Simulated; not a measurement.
System: C3H9GeI (charge 0, singlet). SMILES: [CH3][Ge]([CH3])([CH3])[I]
Geometry: optimised at B3LYP-D3(BJ)/def2-TZVP.

Computed values are from the program. Cores are frozen in the correlated levels unless marked. Open shells are spin-unrestricted. Spin-orbit coupling is left out. Frozen are the shells of the preceding noble gas and the d and f shells that filled before the atom's block. In def2 rows, elements after Kr have scalar-relativistic effective core potentials. Basis-set limits of correlation are two-point, X^-3; Hartree-Fock from the larger set. The bracket is a focal-point correction in the basis named.

- atomisation energy De = 1190.5 kcal/mol at CCSD(T)/CBS(def2-TZVPPD,def2-QZVPPD)
- vertical ionisation energy (to the doublet) = 9.38 eV at RI-MP2/CBS(def2-TZVPPD,def2-QZVPPD)+[CCSD(T)-MP2]/def2-TZVPPD
- total energy = -2492.0267 Eh at CCSD(T)/CBS(def2-TZVPPD,def2-QZVPPD)
- dipole moment = 2.82 D at CCSD(T)/def2-SVPD
- T1 diagnostic = 0.009 at CCSD/def2-QZVPPD
